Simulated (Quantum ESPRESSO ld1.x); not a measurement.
Values are calculated unless marked as measured or tabulated.
Task: Coherent X-ray form factor from a spherical all-electron density. Level of theory: scalar-relativistic Kohn-Sham, PW91, spin-unpolarised, spherical densities, point nucleus (ld1.x of Quantum ESPRESSO 7.5).

sin(theta)/lambda (1/angstrom)  f0 (electrons)
0.05                                    91.695
0.1                                     88.347
0.15                                    83.980
0.2                                     79.297
0.25                                    74.676
0.3                                     70.329
0.4                                     62.754
0.5                                     56.538
0.6                                     51.297
0.8                                     42.832
1                                       36.384
1.25                                    30.166
1.5                                     25.191
2                                       18.209

The species is in the configuration that NIST lists as its ground one. Which atom or ion scatters so?

Result: The plutonium ion Pu+, [Rn] 5f6 7s1. Extrapolating in s^2 from the first two rows gives f0(0) = 92.8, near the electron count 93; among species with that count, the fall with angle is slower the higher Z, and the table is that of Z = 94; from so few rows the species is fixed only to a neighbour or two.

Timing: the run behind this needed 0.93 s (wall time) on one thread (processor not recorded).
